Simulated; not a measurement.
Cf2.75+, 95.25 electrons, occupied as [Rn] 5f7.25 7p2 (fractional occupations, a model configuration).

Method: scalar-relativistic Kohn-Sham, r2SCAN, spin-unpolarised, spherical densities, finite nucleus; meta-GGA in the generalised Kohn-Sham scheme; Fermi nuclear charge, rms radius 5.84 fm (estimated from 0.836 A^(1/3) + 0.57 fm); computed with a radial shooting solver on a logarithmic mesh with Libxc functionals.

Energy parts (eV):
part                       energy
total                  -895636.69
kinetic                1082770.32
electron-nucleus      -2290224.34
Hartree                 326189.09
exchange-correlation    -14371.75

Orbitals (lengths in bohr, moments of r in powers of bohr; <r^-3> diverges for s and p1/2; r(90%) holds 90 % of the orbital's charge):
orbital  occ.  eigenvalue (eV)  r(90%)      <r>  <r^-3>   <1/r>
1s          2        -135677.2  0.0231  0.01240       -   138.0
2s          2        -26078.87  0.0815  0.05198       -   32.60
2p          6        -21161.57  0.0809  0.04935   62480   26.21
3s          2        -6766.496   0.197   0.1342       -   11.95
3p          6        -5417.341   0.210   0.1400   15570   10.17
3d         10        -4354.824   0.198   0.1279    1622   9.353
4s          2        -1828.488   0.412   0.2888       -   5.229
4p          6        -1387.603   0.452   0.3136    4237   4.527
4d         10        -980.8628   0.479   0.3244   407.8   4.083
4f         14        -565.0529   0.485   0.3156   93.29   3.741
5s          2        -452.3250   0.831   0.5905       -   2.397
5p          6        -312.2717   0.945   0.6662    1066   2.054
5d         10        -173.5053    1.11   0.7678   87.07   1.732
6s          2         -97.0174    1.78    1.263       -   1.053
6p          6         -61.1894    2.17    1.526   193.6  0.8495
5f       7.25         -45.3346    1.64    1.057   11.43   1.238
7p          2         -19.2228    4.98    3.575   30.94  0.3472

The highest occupied level is 7p at -19.223 eV. The electron density at the nucleus is 1.149e+07 e/bohr^3 (large components only).

Time and hardware: the run behind this needed 0.12 s (wall time) on one thread (processor not recorded).
